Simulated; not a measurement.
The same ligand exchange along the group B, Al, Ga.

Computed with an electronic-structure code on PBE0-D4/def2-TZVP structures; ΔE is electronic, products minus reactants. CBS: MP2 limit from def2 TZ/QZ plus the TZ coupled-cluster correction, frozen cores. This one scheme is used for every species. For As, Ga, Se outer-core shells are correlated without core-valence functions, which leaves a few kJ/mol of doubt a bond. Scalar relativity is left out up to krypton. Each species was taken in one conformer, which may not be the lowest.

```csv
reaction,CCSD(T)/CBS(def2) (eV)
`C[Se]BF` + `[AsH3]` → `C[Se][AsH2]` + `BF`,0.46
`C[Se][AlH][F]` + `[AsH3]` → `C[Se][AsH2]` + `[F][AlH2]`,0.89
`C[Se][GaH][F]` + `[AsH3]` → `C[Se][AsH2]` + `[F][GaH2]`,?
```

Fill in the missing values. (Best estimate.)

The calculation gave: `C[Se][GaH][F]` + `[AsH3]` → `C[Se][AsH2]` + `[F][GaH2]`: +0.81 eV.

Largest T1 diagnostic: 0.014, for `[F][GaH2]`.

Wall times of runs on species here: PBE0-D4/def2-TZVP vibrational analysis (8 runs), 2.1 s to 2.2 min each. They ran on 2 to 4 threads of Arm Neoverse V2 or Intel Xeon Platinum 8488C (where recorded). Some shared hosts; development build.
